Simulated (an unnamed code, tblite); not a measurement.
Isomers of GeC5 (singlet), found by a short tight-binding search and relaxed with PBE-D4/def2-SVP in the unnamed code.

The xTB rows come from tblite. Correlated methods freeze 14 core orbitals; core or outer-core shells of Ge are correlated, in sets that lack core-valence functions.

Run but left out: HF/def2-TZVPP (A: restricted singlet, unstable towards broken spin symmetry); B2PLYP/def2-TZVP (A: restricted singlet, unstable in another Hartree–Fock run and untested here).

A further structure is left out (at the level of its geometry, an occupied level 0.25 eV above an empty one); at PBE0-D4/def2-TZVP its energy lies 0.63 eV below the lowest shown.

A: The restricted singlet is unstable towards broken spin symmetry in Hartree–Fock (as tested in another run); at PBE-D4/def2-TZVP, BLYP-D4/def2-TZVP, r2SCAN-D4/def2-TZVP, PBE0-D4/def2-TZVP this wasn't settled. At CCSD(T)/def2-TZVPP T1 of the charge 0 singlet is large (up to 0.032), so the single-reference result is doubtful. At CCSD(T)/def2-TZVPP the restricted singlet (for correlated methods, its reference) is unstable: a solution with broken spin symmetry lies lower. B: The restricted singlet is unstable towards broken spin symmetry in Hartree–Fock (as tested in another run); at PBE-D4/def2-TZVP, BLYP-D4/def2-TZVP, r2SCAN-D4/def2-TZVP, PBE0-D4/def2-TZVP this wasn't settled. At CCSD(T)/def2-TZVPP T1 of the charge 0 singlet is large (up to 0.024), so the single-reference result is doubtful. At CCSD(T)/def2-TZVPP the restricted singlet (for correlated methods, its reference) is unstable: a solution with broken spin symmetry lies lower.

Other spin states weren't relaxed.

A:

Cartesian coordinates in Å:
```
Ge -1.081 0.061 1.733
C 0.668 -0.499 0.959
C 1.427 -0.576 -0.105
C -0.516 0.525 -1.356
C -1.138 0.526 -0.204
C 0.640 -0.037 -1.026
```

B:

```xyz
6

Ge   -0.474    0.039    1.803
C    -1.231   -0.011   -0.234
C     0.725   -0.595    0.328
C     1.118    0.266   -0.876
C    -0.140   -0.577   -0.923
C     0.001    0.878   -0.098
```

Estimate which lies lowest at each level, and how far above it the others are (kJ/mol).


| level | A | B |
| --- | --- | --- |
| GFN1-xTB | 0.0 | 63.5 |
| GFN2-xTB | 0.0 | 35.2 |
| PBE-D4/def2-TZVP | 0.0 | 125.2 |
| BLYP-D4/def2-TZVP | 0.0 | 206.4 |
| r2SCAN-D4/def2-TZVP | 0.0 | 125.7 |
| PBE0-D4/def2-TZVP | 0.0 | 113.5 |
| MP2/def2-TZVPP | 0.0 | 43.4 |
| CCSD/def2-TZVPP | 0.0 | 139.5 |
| CCSD(T)/def2-TZVPP | 0.0 | 131.9 |
Point groups (tolerance 0.1 Å): A C2v, B not assigned. Lower isomers may exist.

Wall-clock times with 6 atoms in the input: BLYP-D4/def2-TZVP single point in the unnamed code (2 runs), 2 to 2.2 s each on 4 threads; PBE-D4/def2-TZVP single point in the unnamed code (2 runs), 2.4 s each on 4 threads; PBE0-D4/def2-TZVP single point in the unnamed code (2 runs), 3 to 3.7 s each on 4 threads; r2SCAN-D4/def2-TZVP single point in the unnamed code (2 runs), 4.2 to 4.5 s each on 4 threads; CCSD(T)/def2-TZVPP single point in the unnamed code (2 runs), 1.7 min each on 4 threads. They ran on Arm Neoverse V1. The hosts were shared with other jobs. The unnamed code was a development build.
